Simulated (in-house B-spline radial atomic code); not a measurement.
Radial electron density of Cf3+, [Kr] (4d3/2)4 (4d5/2)5 4f14 5s2 (5p1/2)1 (5p3/2)4 5d10 5f10 6s2 6p6 7s1. Level of theory: Dirac-Kohn-Sham PBE0, spherical fractional occupations, Fermi nucleus of rms radius 5.84348 fm; calculated with a radial B-spline atomic code at the basis-set limit.

Caution: exact exchange at fractional occupations of open shells leaves self-interaction of up to several eV.

Columns: r (bohr), 4πr²n(r) (electrons per bohr), bar.

```
0.000257    5.206 #
0.000324    7.283 ##
0.000407    10.04 ##
0.000513    13.77 ###
0.000646     18.7 ####
0.000813    25.14 ######
 0.00102    33.32 ########
 0.00129    44.05 ##########
 0.00162    56.93 #############
 0.00204    72.49 #################
 0.00257    90.35 #####################
 0.00324    109.6 #########################
 0.00408    128.6 ##############################
 0.00513    144.6 #################################
 0.00646    155.2 ####################################
 0.00814    157.9 ####################################
  0.0102    152.6 ###################################
  0.0129    142.9 #################################
  0.0162    137.1 ###############################
  0.0204    143.3 #################################
  0.0257    163.4 ######################################
  0.0324      186 ###########################################
  0.0408    191.6 ############################################
  0.0514      174 ########################################
  0.0647    156.2 ####################################
  0.0815    166.1 ######################################
   0.103    188.4 ###########################################
   0.129    175.5 ########################################
   0.163    133.7 ###############################
   0.205    124.5 #############################
   0.258    139.1 ################################
   0.324    115.5 ###########################
   0.409    67.23 ###############
   0.514    48.61 ###########
   0.648    46.98 ###########
   0.815    36.93 ########
    1.03    24.38 ######
    1.29    15.82 ####
    1.63    8.622 ##
    2.05     3.65 #
    2.58     1.34 
    3.25   0.5219 
    4.09    0.174 
    5.15  0.03343 
    6.48 0.002877 
    8.16 8.884e-05 
    10.3 7.414e-07
```

On this grid the curve has 4 maxima, near 0.00814, 0.0408, 0.103, 0.258 bohr.

The 7s1/2 radial function P(r) = rR(r), positive near the nucleus, with its small component Q(r) (sign convention: Q ≈ (P' + κP/r)/2c):

```
r (bohr)         P           Q
0.000204   0.01231   -0.004348
0.000324   0.01708   -0.006644
0.000513   0.02323    -0.00952
0.000813   0.03102    -0.01317
 0.00129   0.04038    -0.01774
 0.00204   0.05036     -0.0231
 0.00324   0.05868    -0.02886
 0.00513   0.05999    -0.03361
 0.00814   0.04567    -0.03479
  0.0129  0.006818    -0.02858
  0.0204  -0.05207    -0.01247
  0.0324  -0.08975    0.009354
  0.0514  -0.03001     0.01994
  0.0815    0.1047    0.004852
   0.129   0.06473    -0.01381
   0.205   -0.1613   -0.001467
   0.324   0.01409    0.009681
   0.514    0.2266   -0.004429
   0.815   -0.2516   -0.003477
    1.29   -0.2127    0.004176
    2.05    0.5245    0.001343
    3.25     0.631   -0.001556
    5.15     0.182  -0.0006884
    8.16  0.009425  -4.115e-05
```

Time and hardware: the run behind this took 1.2 s on one thread (processor not recorded).
